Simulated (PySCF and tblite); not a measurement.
Computed ¹H and ¹³C shifts (ppm) of 5 molecules with 4 carbons each, averaged over conformers at 298.15 K: GIAO PBE0/pcSseg-1 on GFN2-xTB geometries, unscaled, against TMS (¹H), TMS (¹³C) at the same level; H on other atoms than carbon is left out (PySCF, tblite).

P. ¹H: 1.38 (1H), 1.32 (1H), 1.18 (1H), 0.83 (1H) ¹³C: 126.2 (1C), 12.9 (1C), 12.7 (1C), 0.0 (1C)
Q. ¹H: 7.91 (1H), 5.86 (1H), 3.93 (3H) ¹³C: 176.0 (1C), 171.9 (1C), 112.3 (1C), 53.8 (1C)
R. ¹H: 3.80 (2H), 2.59 (2H), 2.01 (2H) ¹³C: 123.3 (1C), 45.5 (1C), 34.7 (1C), 15.6 (1C)
S. ¹H: 2.55 (6H) ¹³C: 139.8 (2C), 29.9 (2C)
T. ¹H: 3.06 (2H), 2.34 (3H) ¹³C: 202.0 (1C), 133.7 (1C), 52.6 (1C), 31.8 (1C)

The molecules:
1. 4,4,4‐trifluorobutan‐2‐one, C₄H₅F₃O, SMILES CC(=O)CC(F)(F)F
2. C₄H₅FO₂, SMILES COC(=O)/C=C/F
3. C₄H₆Br₂, SMILES C/C(Br)=C(/C)Br
4. C4H6BrGeN, SMILES N#C[C@H]1C[C@@H]1[GeH2][Br]
5. C4H6BrN, SMILES N#CCCCBr

(1) Which spectrum belongs to which molecule?

Unscaled shifts at such levels can be off by 15 ppm or more for ¹³C and 0.8 ppm for ¹H.

For scale, the study of CC(=O)CC(F)(F)F took 2.9 min on 1 thread of Arm Neoverse V2 (shared host) (rough), launched as `OMP_NUM_THREADS=1 python ens_run.py task.json out`.

Results:

(1) P is 4; Q is 2; R is 5; S is 3; T is 1.

Assigned:
1. [CH3:1][C:2](=[O:3])[CH2:4][C:5]([F:6])([F:7])[F:8]: ¹³C: 202.0 (C2), 133.7 (C5), 52.6 (C4), 31.8 (C1) ppm.
2. [CH3:1][O:2][C:3](=[O:4])/[CH:5]=[CH:6]/[F:7]: ¹³C: 176.0 (C6), 171.9 (C3), 112.3 (C5), 53.8 (C1) ppm.
3. [CH3:1]/[C:2]([Br:3])=[C:4](/[CH3:5])[Br:6]: ¹³C: 139.8 (C2/C4), 29.9 (C1/C5) ppm.
4. [N:1]#[C:2][C@H:3]1[CH2:4][C@@H:5]1[GeH2:6][Br:7]: ¹³C: 126.2 (C2), 12.9 (C5), 12.7 (C4), 0.0 (C3) ppm.
5. [N:1]#[C:2][CH2:3][CH2:4][CH2:5][Br:6]: ¹³C: 123.3 (C2), 45.5 (C5), 34.7 (C4), 15.6 (C3) ppm.
